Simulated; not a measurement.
Reactions of FH$_{5}$OSeSi$_{2}$ (`F[SiH]([SeH])O[SiH3]`).

Computed with an electronic-structure code on PBE0-D4/def2-TZVP structures; ΔE is electronic, products minus reactants. CCSD(T)/CBS adds triple-zeta CCSD(T) − MP2 to the extrapolated MP2 energy (def2 sets, frozen cores). This one scheme is used for every species. DFT in def2-TZVPP. Elements past krypton have def2 core potentials. For Ge, In, Se, Sn outer-core shells are correlated without core-valence functions, which leaves a few kJ/mol of doubt a bond. Scalar relativity is left out up to krypton. Each species was taken in one conformer, which may not be the lowest.

```csv
reaction,r2SCAN-D4 (eV)
`F[SiH]([SeH])O[SiH3]` + `[Cl][SnH2][Cl]` → `F[SiH](Cl)O[SiH3]` + `[Cl][SnH2][SeH]`,-0.37
`F[SiH]([SeH])O[SiH3]` + `N=C=C(F)[SiH3]` → `N=C=C([SiH3])[SeH]` + `F[SiH](F)O[SiH3]`,-1.94
`F[SiH]([SeH])O[SiH3]` + `OB(Cl)Cl` → `[SiH3]OB(Cl)Cl` + `O[SiH](F)[SeH]`,0.12
`F[SiH]([SeH])O[SiH3]` + `C=C[SiH3]` → `C=C([SiH3])[SeH]` + `F[SiH2]O[SiH3]`,1.03
`F[SiH]([SeH])O[SiH3]` + H–F → `F[SiH](F)O[SiH3]` + H₂Se,-1.04
`F[SiH]([SeH])O[SiH3]` + `N=C[SiH3]` → `N=C[SiH2][SeH]` + `F[SiH2]O[SiH3]`,0.01
`F[SiH]([SeH])O[SiH3]` + `B1C[SiH2]1` → `[SeH][SiH]1BC1` + `F[SiH2]O[SiH3]`,-0.07
`F[SiH]([SeH])O[SiH3]` + `[OH][In]([F])[F]` → `[F][In]([F])[O][SiH3]` + `O[SiH](F)[SeH]`,0.05
`F[SiH]([SeH])O[SiH3]` + `[F][GeH]([F])[F]` → `F[SiH](F)[SeH]` + `[F][GeH]([F])[O][SiH3]`,-0.09
`F[SiH]([SeH])O[SiH3]` + `C#CS` → `C#CS[SiH3]` + `O[SiH](F)[SeH]`,0.37
```

Question: Give the CCSD(T)/CBS values in the same order. (Estimate.)

Answer: the program gave: -0.39, -2.04, 0.13, 1.02, -0.98, 0.00, -0.07, 0.04, -0.13, 0.43 eV.

Largest T1 diagnostic: 0.018, for `[OH][In]([F])[F]`.

Wall-clock times of runs on species here (2 to 10 atoms): PBE0-D4/def2-TZVPP single point (26 runs), 0.15 to 6 s each on 2 to 4 threads; CCSD(T)/def2-TZVPP single point (25 runs), 0.25 s to 4 min each on 2 to 4 threads, plus one NVIDIA H100 GPU for 2 of the runs. They ran on various AMD EPYC, Arm Neoverse and Intel Xeon processors (where recorded). Some hosts and some GPUs were shared with other jobs. The program was a development build.
